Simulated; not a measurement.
A geometry optimisation was started from the structure below. BClH (intended: SMILES [BH]Cl), bond B1-H3 stretched by 1.4 A.

```xyz
3

B      0.1620     0.7125     0.0474
Cl     1.7193     0.1302     0.0193
H     -1.8813    -0.8427    -0.0668
```
Charge 0, spin multiplicity 2.

Problem. Does this structure survive relaxation with frozen-core CCSD(T)/def2-TZVP, unrestricted, and what comes out?

Solution. After 10 energy evaluations the energy has fallen by 64.3 kcal/mol and the intended bonds are there. Against the start: Newly counted as bonds: B1–H3 (2.57 → 1.19 Å). The end point (Cs): minimum.

Final geometry:
Bonds (Å): B1–Cl2 1.720, B1–H3 1.193; angles (°): Cl2–B1–H3 123.3.

At the end point <S²> of the reference = 0.75. Bonds are judged by distance (1.2 times the sum of covalent radii, 1.32 for bridging hydrogen, 1.5 where pieces are held stiffly; atoms across a flat four-ring of two O, N, S or halogen bridges, and doubly bridged s-block atoms, are not joined).
